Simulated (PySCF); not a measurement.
PySCF job for Ga(F)(Me)2(OH2) (C2H8FGaO), SMILES O.[CH3][Ga]([CH3])[F] (of its parts, which are bonded in the computed structure), neutral, multiplicity 1, PBE0/pcSseg-1. The structure is a stationary point at PBE0-D3(BJ)/def2-SVP.

```python
import numpy as np
from pyscf import gto, scf, dft
from pyscf.prop.nmr import rks as nmr

mol = gto.M(
    atom='''
    Ga    0.10742041    0.22198792    0.07268119
    F     0.98489302   -0.79900701   -1.16510204
    C     0.73578394   -0.16613878    1.89210359
    H     1.12450789   -1.19355296    1.96305420
    H    -0.06541586   -0.03711004    2.63669191
    H     1.55411261    0.51673318    2.16911097
    C    -0.73700130    1.78882086   -0.73609844
    H    -1.44002031    2.27952093   -0.04661116
    H    -1.28276947    1.49344828   -1.64427578
    H     0.02839857    2.52601758   -1.02415857
    O    -1.27941325   -1.40571612   -0.28428858
    H    -1.28333373   -2.05589698    0.42933129
    H    -0.58693955   -1.71008620   -0.91206364
    ''',
    basis='pcSseg-1',
    charge=0,
    spin=0,
    max_memory=1600,
    verbose=3,
)
mf = dft.RKS(mol, xc='pbe0')
mf.grids.level = 3
mf.conv_tol = 1e-10
mf.max_cycle = 100
mf.kernel()
n = nmr.NMR(mf)
n.verbose = 2
n.max_cycle_cphf = 60
sigma = n.kernel()
print('atom   isotropic/ppm   span/ppm')
for i, s in enumerate(sigma):
    w = np.linalg.eigvalsh((s + s.T) / 2)
    print(f'{mol.atom_symbol(i):2s}{i + 1:3d} {w.mean():14.3f} {w[2] - w[0]:11.3f}')
```

Output:

```
converged SCF energy = -2180.27037245739
atom   isotropic/ppm   span/ppm
Ga  1       1363.898     703.692
F   2        339.497     209.336
C   3        192.115      11.754
H   4         31.598      12.763
H   5         31.548      12.360
H   6         31.287      13.170
C   7        192.836      10.264
H   8         31.456      12.945
H   9         31.269      13.203
H  10         31.388      13.132
O  11        278.087     110.205
H  12         28.999      19.479
H  13         26.626      21.790
```

The run converged.

Cost: around 40 core-seconds (rough).
